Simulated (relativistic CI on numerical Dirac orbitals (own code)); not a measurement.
Computed by Dirac-Coulomb-Breit CI, orbitals from a KLI potential per configuration, model QED (radiative potential, 1s self-energy scaled to tabulated hydrogen-like ionisation energies), unscaled Slater integrals (own radial code, finite nucleus).

Configuration list (outside the closed core [Ar] 3d10): 4s²4p⁶4d¹⁰, 4s²4p⁶4d⁹4f, 4s²4p⁵4d¹⁰4f, 4s4p⁶4d¹⁰4f, 4s²4p⁶4d⁹5s, 4s²4p⁶4d⁹5p, 4s²4p⁶4d⁹5d, 4s²4p⁵4d¹⁰5s, 4s²4p⁶4d⁹5f, 4s²4p⁵4d¹⁰5p, 4s²4p⁶4d⁹5g, 4s²4p⁶4d⁹6s, 4s²4p⁵4d¹⁰5d, 4s4p⁶4d¹⁰5s, 4s²4p⁶4d⁹6p, 4s²4p⁵4d¹⁰5f, 4s²4p⁶4d⁹6d, 4p⁶4d¹⁰4f², 4p⁶4d⁹4f³, 4p⁵4d¹⁰4f³, 4p⁶4d⁹4f²5s, 4p⁶4d⁹4f²5p, 4p⁶4d⁹4f²5d. Double excitations out of closed p, d and f shells are left out; levels of such configurations are missing from the list, as are those of other unlisted configurations, and high levels can miss mixing partners. These lack a partner that the ground configuration has and come out too high: 4s²4p⁵4d¹⁰5s, 4s²4p⁶4d⁹5f, 4s²4p⁵4d¹⁰5p, 4s²4p⁶4d⁹5g, 4s²4p⁶4d⁹6s.

At this charge energies of transitions that change n are usually good to better than 1 %, and those within a shell (Δn = 0) to a few per cent.

Outline of the computed level scheme of Rf LIX. Lowest level of each configuration: 4s²4p⁶4d¹⁰ ¹S0 at 0.00 eV; 4s²4p⁶4d⁹4f ³P°0 at 337.28 eV; 4s²4p⁵4d¹⁰4f ³D1 at 767.37 eV; 4s²4p⁶4d⁹5s ³D3 at 1051.42 eV; 4s²4p⁶4d⁹5p ³P°2 at 1148.93 eV.

Some strong electric-dipole decays among the lowest 45 levels: 4s²4p⁵4d¹⁰4f ³G3 → 4s²4p⁶4d⁹4f ³H°4 (1.9e+13 s⁻¹); 4s²4p⁵4d¹⁰4f ³G4 → 4s²4p⁶4d⁹4f ³H°5 (1.8e+13 s⁻¹); 4s²4p⁶4d⁹5p ¹P°1 → 4s²4p⁶4d¹⁰ ¹S0 (1.7e+13 s⁻¹); 4s²4p⁶4d⁹5p ³D°1 → 4s²4p⁶4d¹⁰ ¹S0 (1.3e+13 s⁻¹); 4s²4p⁶4d⁹4f ¹P°1 → 4s²4p⁶4d¹⁰ ¹S0 (1.2e+13 s⁻¹); 4s²4p⁵4d¹⁰4f ³F2 → 4s²4p⁶4d⁹4f ³F°2 (1.1e+13 s⁻¹); 4s²4p⁵4d¹⁰4f ³D3 → 4s²4p⁶4d⁹4f ³F°3 (1.0e+13 s⁻¹); 4s²4p⁵4d¹⁰4f ³D3 → 4s²4p⁶4d⁹4f ³P°2 (9.8e+12 s⁻¹).

LS names give the leading component of a level, which can be under half, so a name can repeat, a term be missing and a line seem to break the LS rules.

The calculation behind this took 3.2 s on one thread of Arm Neoverse V2. The host was shared with other jobs.
